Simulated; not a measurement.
Input (CCSD(T)/def2-SVPD):

Input:
```yaml
crystal:
  periodic: [false, false, false]
  atoms:
    - {symbol: Si, position_ang: [-0.00000000, -0.00000000, -1.51599915]}
    - {symbol: Br, position_ang: [0.00000000, 0.00000000, 0.60639966]}
basis:
  gaussian:
    orbitals: def2-SVPD
total_charge: 1
magnetization: {spin_polarized: false}
correlation: {method: ccsd_t, electrons: outside_noble_gas}
output: {forces: true}
```

End of the output:

```
integrals: 0.04 GiB planned
623 factors; integrals over basis functions are off by at most 7.9e-4 eV
mean field: 0.19 GiB planned
mean field evaluation 1: about -77840.6263 eV, gradient 2.5e1 eV
mean field evaluation 2: about -77840.6522 eV, gradient 2.5e1 eV
mean field evaluation 4: about -77842.7941 eV, gradient 1.6e0 eV
mean field evaluation 8: about -77842.8149 eV, gradient 1.4e-1 eV
mean field evaluation 16: about -77842.0788 eV, gradient 1.9e1 eV
mean field -77842.81513800 eV, -2860.6706925663 hartree, gradient 9.8e-7 eV, S^2 0.000000; 0 other end points of the search recorded, 0 dependent functions left out
19 core orbitals not correlated
reference -77842.81513800 eV, -2860.6706925663 hartree; 5, 5 occupied and 41, 41 virtual orbitals, 623 factors
densities: 0.12 GiB planned
second order -5.04852946 eV of doubles, -0.00000000 eV of singles
coupled cluster: 0.10 GiB planned
cycle   1  -5.44220148 eV  change   -3.9e-1 eV  update   8.7e-2
cycle   2  -5.64308285 eV  change   -2.0e-1 eV  update   3.0e-2
cycle   3  -5.70634358 eV  change   -6.3e-2 eV  update   1.9e-2
cycle   4  -5.70149632 eV  change    4.8e-3 eV  update   4.5e-3
cycle   5  -5.70125893 eV  change    2.4e-4 eV  update   1.6e-3
cycle   6  -5.70119124 eV  change    6.8e-5 eV  update   5.0e-4
cycle   7  -5.70110083 eV  change    9.0e-5 eV  update   1.5e-4
cycle   8  -5.70112705 eV  change   -2.6e-5 eV  update   4.2e-5
cycle   9  -5.70112402 eV  change    3.0e-6 eV  update   1.2e-5
cycle  10  -5.70112070 eV  change    3.3e-6 eV  update   3.1e-6
perturbative correction -0.23758145 eV, -0.0087309572 hartree
the calculation of the forces begins
Total energy: -77848.75384015 eV, -2860.8889358450 hartree
Atom 0 at    -0.000000    -0.000000    -1.515999 Å, force     0.000000    -0.000000    -0.290104 eV/Å
Atom 1 at     0.000000     0.000000     0.606400 Å, force    -0.000000     0.000000     0.290104 eV/Å
Dipole moment:     0.000000     0.000000    -0.914027 e Å
```
